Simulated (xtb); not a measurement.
GaSi34H36 nanodot (central Si replaced) (charge 0, multiplicity 2), GFN2-xTB (xtb 6.7.1). The run did not converge; its last values are not results.

```
xtb start.xyz --ohess tight --gfn 2 --chrg 0 --uhf 1 --iterations 400

# start.xyz
71

Ga     0.000000     0.000000     0.000000
Si    -1.357500    -1.357500     1.357500
Si    -1.357500     1.357500    -1.357500
Si     1.357500    -1.357500    -1.357500
Si     1.357500     1.357500     1.357500
Si    -2.715000    -2.715000     0.000000
Si    -2.715000     0.000000    -2.715000
Si    -2.715000     0.000000     2.715000
Si    -2.715000     2.715000     0.000000
Si     0.000000    -2.715000    -2.715000
Si     0.000000    -2.715000     2.715000
Si     0.000000     2.715000    -2.715000
Si     0.000000     2.715000     2.715000
Si     2.715000    -2.715000     0.000000
Si     2.715000     0.000000    -2.715000
Si     2.715000     0.000000     2.715000
Si     2.715000     2.715000     0.000000
Si    -4.072500    -1.357500    -1.357500
Si    -4.072500     1.357500     1.357500
Si    -1.357500    -4.072500    -1.357500
Si    -1.357500    -1.357500    -4.072500
Si    -1.357500     1.357500     4.072500
Si    -1.357500     4.072500     1.357500
Si     1.357500    -4.072500     1.357500
Si     1.357500    -1.357500     4.072500
Si     1.357500     1.357500    -4.072500
Si     1.357500     4.072500    -1.357500
Si     4.072500    -1.357500     1.357500
Si     4.072500     1.357500    -1.357500
Si    -5.430000     0.000000     0.000000
Si     0.000000    -5.430000     0.000000
Si     0.000000     0.000000    -5.430000
Si     0.000000     0.000000     5.430000
Si     0.000000     5.430000     0.000000
Si     5.430000     0.000000     0.000000
H     -3.557900    -3.557900     0.842900
H     -3.557900     0.842900    -3.557900
H     -3.557900    -0.842900     3.557900
H     -3.557900     3.557900    -0.842900
H      0.842900    -3.557900    -3.557900
H     -0.842900    -3.557900     3.557900
H     -0.842900     3.557900    -3.557900
H      0.842900     3.557900     3.557900
H      3.557900    -3.557900    -0.842900
H      3.557900    -0.842900    -3.557900
H      3.557900     0.842900     3.557900
H      3.557900     3.557900     0.842900
H     -4.915400    -2.200400    -2.200400
H     -4.915400     2.200400     2.200400
H     -2.200400    -4.915400    -2.200400
H     -2.200400    -2.200400    -4.915400
H     -2.200400     2.200400     4.915400
H     -2.200400     4.915400     2.200400
H      2.200400    -4.915400     2.200400
H      2.200400    -2.200400     4.915400
H      2.200400     2.200400    -4.915400
H      2.200400     4.915400    -2.200400
H      4.915400    -2.200400     2.200400
H      4.915400     2.200400    -2.200400
H     -6.272900     0.842900    -0.842900
H     -6.272900    -0.842900     0.842900
H      0.842900    -6.272900    -0.842900
H     -0.842900    -6.272900     0.842900
H      0.842900    -0.842900    -6.272900
H     -0.842900     0.842900    -6.272900
H      0.842900     0.842900     6.272900
H     -0.842900    -0.842900     6.272900
H      0.842900     6.272900     0.842900
H     -0.842900     6.272900    -0.842900
H      6.272900     0.842900     0.842900
H      6.272900    -0.842900    -0.842900
```

The last lines of the output:

```
        87        1.9401           -0.3029625              -8.2440
        88        0.4740           -0.2977472              -8.1021 (HOMO)
        89        0.4739           -0.2977468              -8.1021 (LUMO)
        90        0.2318           -0.2968208              -8.0769
        91                         -0.2523906              -6.8679
        92                         -0.2523898              -6.8679
        93                         -0.2523894              -6.8679
       ...                                ...                  ...
       351                         12.7595995             347.2064
      -------------------------------------------------------------
                  HL-Gap            0.0000004 Eh            0.0000 eV
             Fermi-level           -0.2991739 Eh           -8.1409 eV


         :::::::::::::::::::::::::::::::::::::::::::::::::::::
         ::                     SUMMARY                     ::
         :::::::::::::::::::::::::::::::::::::::::::::::::::::
         :: total energy            -142.184473506209 Eh    ::
         :: gradient norm             28.881234369506 Eh/a0 ::
         :: HOMO-LUMO gap              0.000012030629 eV    ::
         ::.................................................::
         :: SCC energy              -142.805559022217 Eh    ::
         :: -> isotropic ES          -83.014378295405 Eh    ::
         :: -> anisotropic ES         -0.809895618842 Eh    ::
         :: -> anisotropic XC         -0.108247043796 Eh    ::
         :: -> dispersion             -0.199098248405 Eh    ::
         :: repulsion energy           0.621085516009 Eh    ::
         :: add. restraining           0.000000000000 Eh    ::
         :: total charge               0.000000000304 e     ::
         :::::::::::::::::::::::::::::::::::::::::::::::::::::

last geometry written to: xtblast.xyz

########################################################################
[ERROR] Program stopped due to fatal error
-7- Geometry optimization failed
-6- xtb_geoopt: Trying to recover from failed geometry optimization
-5- xtb_geoopt: Geometry optimization did not converge
-4- optimizer_ancopt: Could not relax/optimize structure
-3- optimizer_relax: SCF not converged, aborting...
-2- xtb_calculator_singlepoint: Electronic structure method terminated
-1- scf: Self consistent charge iterator did not converge
########################################################################
```
